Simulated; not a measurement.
Values are calculated unless marked as measured or tabulated.
Neutral copernicium, configuration [Rn] 5f14 6d10 7s2 (a chosen configuration; the ground configuration is not known).

Code: a radial shooting solver on a logarithmic mesh with Libxc functionals. Model: Dirac Kohn-Sham, PBE, spin-unpolarised, spherical densities, finite nucleus; Fermi nuclear charge, rms radius 6.07 fm (estimated from 0.836 A^(1/3) + 0.57 fm).

Energy parts (Ry):
total: -94711.9976
kinetic: 135153.1983
electron-nucleus: -262271.4191
Hartree: 33812.7653
exchange-correlation: -1406.5420

Orbitals (lengths in bohr, moments of r in powers of bohr):
| orbital | occ. | eigenvalue (Ry) | <r^4> |
|---|---|---|---|
| 1s1/2 | 2 | -14062.85 | 6.254e-08 |
| 2s1/2 | 2 | -2856.354 | 7.492e-06 |
| 2p1/2 | 2 | -2785.765 | 3.885e-06 |
| 2p3/2 | 4 | -1988.997 | 0.00001173 |
| 3s1/2 | 2 | -764.5078 | 0.0002704 |
| 3p1/2 | 2 | -729.1979 | 0.0002172 |
| 3p3/2 | 4 | -536.6866 | 0.0004808 |
| 3d3/2 | 4 | -480.5340 | 0.0002891 |
| 3d5/2 | 6 | -447.6312 | 0.0003533 |
| 4s1/2 | 2 | -217.7595 | 0.005082 |
| 4p1/2 | 2 | -200.3362 | 0.004879 |
| 4p3/2 | 4 | -145.5411 | 0.009654 |
| 4d3/2 | 4 | -118.2555 | 0.009142 |
| 4d5/2 | 6 | -109.4028 | 0.01077 |
| 4f5/2 | 6 | -73.59518 | 0.008819 |
| 4f7/2 | 8 | -70.99280 | 0.009514 |
| 5s1/2 | 2 | -56.04571 | 0.07390 |
| 5p1/2 | 2 | -48.23852 | 0.08049 |
| 5p3/2 | 4 | -32.58726 | 0.1583 |
| 5d3/2 | 4 | -21.16937 | 0.2102 |
| 5d5/2 | 6 | -18.95338 | 0.2500 |
| 6s1/2 | 2 | -9.87861 | 1.308 |
| 6p1/2 | 2 | -7.07561 | 1.758 |
| 5f5/2 | 6 | -5.51979 | 0.5541 |
| 5f7/2 | 8 | -5.05568 | 0.6137 |
| 6p3/2 | 4 | -3.85659 | 4.267 |
| 6d3/2 | 4 | -0.74628 | 18.93 |
| 7s1/2 | 2 | -0.68534 | 76.50 |
| 6d5/2 | 6 | -0.51307 | 29.62 |

The highest occupied level is 6d5/2 at -6.981 eV. The density falls to 0.001 e/bohr^3 at r = 4.31 bohr. Summed over all electrons, <r^2> = 78.61 bohr^2, which gives a Langevin (diamagnetic) susceptibility term of -62.3 x 10^-6 cm^3/mol.

Timing: the run behind this took 0.2 s (wall time) on one thread (processor not recorded).
